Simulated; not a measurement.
Species: Rn IV. Configuration: [Hg] 6p3.

Calculated with a radial shooting solver on a logarithmic mesh with Libxc functionals: scalar-relativistic Kohn-Sham, BLYP, spin-unpolarised, spherical densities, finite nucleus; Fermi nuclear charge, rms radius 5.6915 fm.

Energy parts (Ry):
| part | energy |
|---|---|
| total | -47092.5218 |
| kinetic | 53963.4374 |
| electron-nucleus | -117924.7738 |
| Hartree | 17707.8985 |
| exchange-correlation | -839.0839 |

Orbitals (lengths in bohr, moments of r in powers of bohr; r(max) is where P^2 peaks):
\begin{tabular}{lrrr}
orbital & occ. & eigenvalue (Ry) & r(max) \\ \hline
1s & 2 & -7246.401 & 0.009128 \\
2s & 2 & -1321.599 & 0.05343 \\
2p & 6 & -1121.555 & 0.04490 \\
3s & 2 & -325.8628 & 0.1508 \\
3p & 6 & -269.2691 & 0.1519 \\
3d & 10 & -214.9029 & 0.1239 \\
4s & 2 & -79.41386 & 0.3375 \\
4p & 6 & -60.87537 & 0.3576 \\
4d & 10 & -40.46893 & 0.3621 \\
4f & 14 & -18.22596 & 0.3206 \\
5s & 2 & -17.09561 & 0.7194 \\
5p & 6 & -11.67425 & 0.8002 \\
5d & 10 & -5.66667 & 0.9339 \\
6s & 2 & -3.73278 & 1.615 \\
6p & 3 & -2.53383 & 1.941 \\
\end{tabular}

The highest occupied level is 6p at -34.475 eV. The density falls to 0.001 e/bohr^3 at r = 3.79 bohr. For comparison, the ionisation energy in NIST's Atomic Spectra Database is 37 eV (theoretical). In exact Kohn-Sham theory the highest level is minus the ionisation energy, but local and semilocal functionals leave it too shallow, through self-interaction and a potential that decays too fast; potentials with the right tail come closer. The electron density at the nucleus is 4.096e+06 e/bohr^3 (large components only). Summed over all electrons, <r^2> = 48.71 bohr^2, which gives a Langevin (diamagnetic) susceptibility term of -38.6 x 10^-6 cm^3/mol.

Beside tabulated values, note that spin-unpolarised runs miss the spin-polarisation part of the exchange energy of open shells, and scalar-relativistic runs lack spin-orbit coupling.

The run behind this took 0.12 s of wall time on one thread (processor not recorded).
